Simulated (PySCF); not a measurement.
C2H7N2, doublet, geometry from GFN2-xTB; PySCF with CAMB3LYP/def2-SV(P).

Here is a job for PySCF.
```python
from pyscf import gto, scf, dft

mol = gto.Mole()
mol.atom = '''
    N     1.90263404   -0.16908053   -0.41364325
    C     0.72479531   -0.16798372    0.32405751
    C    -0.57769700    0.21846814   -0.39086340
    N    -1.70993216    0.01847391    0.49572902
    H     1.72594332   -0.20079202   -1.41587881
    H     0.88733890    0.45722368    1.21672615
    H     0.58466853   -1.18708885    0.73527052
    H    -0.71745780   -0.42947831   -1.26253687
    H    -0.47920725    1.25706195   -0.75344457
    H    -1.65156450    0.64503448    1.29184610
    H    -2.58122407    0.20937893    0.01425232
'''
mol.basis = 'def2-sv(p)'
mol.spin = 1
mol.verbose = 5
mol.build()

mf = dft.UKS(mol)
mf.xc = 'camb3lyp'
mf.grids.level = 1
mf.kernel()
```

Output, abridged:

```
PySCF version 2.14.0

[INPUT] verbose = 5
[INPUT] max_memory = 4000
[INPUT] num. atoms = 11
[INPUT] num. electrons = 33
[INPUT] charge = 0
[INPUT] spin (= nelec alpha-beta = 2S) = 1
[INPUT] symmetry False subgroup None
[INPUT] Mole.unit = angstrom
[INPUT] Symbol           X                Y                Z      unit          X                Y                Z       unit  Magmom
[...]
[INPUT] ---------------- BASIS SET ----------------
[INPUT] l, kappa, [nprim/nctr], expnt,             c_1 c_2 ...
[INPUT] H
[...]
                                1.9622572         0.13796524
                                0.44453796        0.47831935
[...]
[INPUT] N
[...]
                                257.64812677      -0.040221581118
                                58.458245853      -0.1793114499
                                16.198367905      -0.46376317823
                                5.0052600809      -0.44171422662
[...]
                                2.9257372874      -0.21807045028
                                0.79927750754     -0.51294466049
[...]
[INPUT] C
[...]
                                186.29004992      0.040638409211
                                42.251176346      0.18025593888
                                11.676557932      0.46315121755
                                3.5930506482      0.44087173314
[...]
                                2.0103545142      0.21117025112
                                0.54771004707     0.51328172114
[...]
nuclear repulsion = 124.541885517356
number of shells = 38
number of NR pGTOs = 124
number of NR cGTOs = 70
basis = def2-sv(p)
ecp = {}

******** <class 'pyscf.dft.uks.UKS'> ********
method = UKS
initial guess = minao
damping factor = 0
level_shift factor = 0
DIIS = <class 'pyscf.scf.diis.CDIIS'>
diis_start_cycle = 1
diis_space = 8
diis_damp = 0
SCF conv_tol = 1e-09
SCF conv_tol_grad = None
SCF max_cycles = 50
direct_scf = True
direct_scf_tol = 1e-13
number electrons alpha = 17  beta = 16
XC library pyscf.dft.libxc version 7.1.2
    S. Lehtola, C. Steigemann, M. J. T. Oliveira, and M. A. L. Marques,  SoftwareX 7, 1–5 (2018)
XC functionals = camb3lyp
    T. Yanai, D. P. Tew, and N. C. Handy,  Chem. Phys. Lett. 393, 51 (2004)
radial grids:
    Treutler-Ahlrichs [JCP 102, 346 (1995); DOI:10.1063/1.469408] (M4) radial grids

becke partition: Becke, JCP 88, 2547 (1988); DOI:10.1063/1.454033
pruning grids: <function nwchem_prune>
grids dens level: 1
symmetrized grids: False
[...]
nelec by numeric integration = [16.99988825 15.99989677]
E1 = -501.948760422443  E2 = 187.8262787816181  Ecoul = 215.00574734994254  Exc = -27.179468568324438
cycle= 11 E= -189.580596123469  delta_E= -6.78e-10  |g|= 9e-06  |ddm|= 5.97e-05
  alpha mo_energy =
[-14.39521599 -14.37418719 -10.27978031 -10.27321812  -0.97856417
  -0.94679954  -0.76503397  -0.68330033  -0.57405606  -0.55505626
  -0.51093771  -0.49504766  -0.4652063   -0.4353843   -0.33833803
  -0.31967521  -0.30140924   0.09356971   0.11249669   0.13423769
   0.15564603   0.17427177   0.19544275   0.20676555   0.29581907
   0.30301389   0.31860551   0.50770175   0.51886737   0.55968025
   0.58531288   0.64401722   0.67369738   0.68630566   0.69805944
   0.73263743   0.74035355   0.7617207    0.76529971   0.77763839
   0.80215414   0.84174598   0.87451085   0.92176359   0.94551029
   1.01062034   1.03868974   1.15515919   1.22642524   1.27347243
   1.55031416   1.60068836   1.81271471   1.93351082   1.95490567
   2.09420197   2.12040528   2.15165144   2.19528074   2.30715961
   2.35520612   2.42562179   2.52303583   2.57089684   2.6365522
   2.67638881   2.7470117    2.81141112   3.05449463   3.10679882]
  beta  mo_energy =
[-14.37608428 -14.37416391 -10.27959467 -10.27422643  -0.96773178
  -0.92265811  -0.75271252  -0.67516687  -0.57084852  -0.54534874
  -0.50619899  -0.48506575  -0.44577647  -0.42906739  -0.31997564
  -0.29816976  -0.01727248   0.09390915   0.11625816   0.13512148
   0.15796597   0.17729652   0.19593913   0.21290058   0.29648353
   0.30516971   0.32574382   0.5135193    0.52199199   0.56073665
   0.59136767   0.65083122   0.67873689   0.68950394   0.707629
   0.73764158   0.74642265   0.76442316   0.76747631   0.78245639
   0.80566511   0.87436538   0.89896167   0.93277024   0.95584653
   1.02271536   1.0455564    1.16393098   1.23370335   1.2817491
   1.55819282   1.6023727    1.81797086   1.94036446   1.95848595
   2.09758792   2.13721549   2.17670229   2.20912018   2.33183157
   2.36289909   2.43032418   2.56561934   2.58449894   2.6675604
   2.69726542   2.75345329   2.82076482   3.05626237   3.12459179]
multiplicity <S^2> = 0.75369994  2S+1 = 2.0036965
nelec by numeric integration = [16.99988825 15.99989677]
E1 = -501.9487481894404  E2 = 187.82626654847306  Ecoul = 215.00573368960494  Exc = -27.17946714113188
Extra cycle  E= -189.580596123611  delta_E= -1.42e-10  |g|= 7.08e-06  |ddm|= 2.12e-05
converged SCF energy = -189.580596123611  <S^2> = 0.75369994  2S+1 = 2.0036965
```
